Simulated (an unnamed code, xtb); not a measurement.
PBE against PBE0 for C2H8Ge2 (SMILES [GeH3]/[CH]=[CH]/[GeH3]), multiplicity 1. Each level is taken at its own relaxed geometries (xtb for GFN2-xTB; the unnamed code for the rest; where no basis is named, def2-TZVP; DFT functionals carry a dispersion term only where D3 is named).

The structure compared is the lowest at PBE0 among those that both levels reach and that pass the checks made (modes over 15 cm⁻¹, clear bonding, no singlet with degenerate open orbitals and, where defined, T1 under 0.022 for singlets or 0.03 for open shells and <S²> within 0.1 of the pure value). Its geometry at PBE0:

```xyz
12

Ge     2.1460     0.5340     0.8726
C      0.2755     0.5002     0.3421
C     -0.2754    -0.5005    -0.3422
Ge    -2.1459    -0.5339    -0.8726
H      2.8199    -0.7525     0.3679
H      2.8547     1.7605     0.2704
H      2.2701     0.6168     2.4046
H     -0.3402     1.3528     0.6280
H      0.3403    -1.3531    -0.6281
H     -2.8192     0.7533    -0.3690
H     -2.8553    -1.7595    -0.2694
H     -2.2702    -0.6181    -2.4045
```
Charge 0, spin multiplicity 1.

| quantity | GFN2-xTB | PBE | PBE0 | PBE − PBE0 |
|---|---|---|---|---|
| Cs saddle (mode on H atoms) above the C2h minimum (kcal/mol) | 0.7 | 1.0 | 1.1 | -0.1 |
| mean C–C bond (Å) | 1.328 | 1.341 | 1.332 | +0.009 |
| mean C–Ge bond (Å) | 1.945 | 1.958 | 1.945 | +0.013 |
| mean C–H bond (Å) | 1.085 | 1.097 | 1.090 | +0.008 |
| mean Ge–H bond (Å) | 1.494 | 1.549 | 1.539 | +0.010 |
| highest mode (cm⁻¹) | 2997 | 3045 | 3132 | -87 |
| harmonic zero-point energy (kcal/mol) | 46.92 | 47.64 | 49.36 | -1.72 |

Energy differences are electronic, without zero-point terms. The ab initio and DFT runs are restricted. Only some starts were tried; other isomers or loose complexes may lie lower. Modes are matched by rank, not by symmetry. 

PBE0 is itself an approximate functional, so these are differences between two approximations. Differences are taken before rounding.
Bonds are judged by distance (1.2 times the sum of covalent radii, 1.32 for bridging hydrogen, 1.5 where pieces are held stiffly; atoms across a flat four-ring of two O, N, S or halogen bridges, and doubly bridged s-block atoms, are not joined).
